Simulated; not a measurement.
Input:

Input:
```yaml
crystal:
  periodic: [false, false, false]
  atoms:
    - {symbol: Bi, position_ang: [0.00000000, -0.00000000, 0.00000000]}
    - {symbol: F, position_ang: [-1.73297608, -1.14048650, 0.05547693]}
    - {symbol: F, position_ang: [-0.05353946, 1.99693961, 0.56245796]}
    - {symbol: F, position_ang: [1.78651554, -0.85645311, -0.61793489]}
basis:
  gaussian:
    orbitals: def2-SVP
magnetization: {spin_polarized: true, initial_magnetization: 2}
correlation: {method: ccsd_t, electrons: outside_noble_gas}
```

Q: Predict the final energy.

A: -512.19556 Eh (CCSD(T)/def2-SVP, unrestricted reference) for triplet BiF3 at this planar D3h geometry; the molecule's ground state is a pyramidal singlet. The basis has 68 functions.
